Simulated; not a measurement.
`B[Si](B)(C)[SiH3]` + `S[CH2][GeH3]` → `BS[CH2][GeH3]` + `B[SiH](C)[SiH3]`  (cleavage of the B–Si bond)

Program: an electronic-structure code. Geometries: PBE0-D4/def2-TZVP. ΔE: electronic, gas phase. CBS: MP2 limit from def2 TZ/QZ plus the TZ coupled-cluster correction, frozen cores. Functionals use def2-TZVPP. For Ge outer-core shells are correlated without core-valence functions, which leaves a few kJ/mol of doubt a bond. Scalar relativity is left out up to krypton. One conformer a species, not always the lowest. Close contacts that the SMILES don't draw, and that count in the energies: H···B 1.31 Å in `B[Si](B)(C)[SiH3]`.

```csv
level,ΔE (eV)
PBE0-D4,-0.62
CCSD/def2-TZVPP,-1.15
MP2/def2-QZVPP,-0.78
CCSD/CBS(def2),-1.11
```

Q: What does CCSD(T)/CBS give? (Estimate.)

A: Computed: -0.92 eV. The listed levels differ from it by 0.30, -0.23, 0.14, -0.19 eV.

Largest T1 diagnostic among the species: 0.013.

From PBE to PBE0 (25 % exact exchange), in def2-TZVPP and without D4, ΔE moves by −0.17 eV. In def2-TZVPP, CCSD(T) changes the Hartree–Fock value by +1.25 eV (the triples alone add +0.19 eV) and MP2 changes it by +1.41 eV.

CCSD(T)/CBS has its own doubt, a few kJ/mol and more with outer-core shells, so smaller differences from it don't rank the levels.

Wall-clock times of runs on species here (9 to 15 atoms): PBE0-D4/def2-TZVPP single point (4 runs), 3 to 4.8 s each; PBE0-D4/def2-TZVP vibrational analysis (3 runs), 2.3 to 3.2 min each. They ran on 2 to 4 threads of Arm Neoverse V1 or Arm Neoverse V2 (where recorded). Some hosts were shared, and the program was a development build.
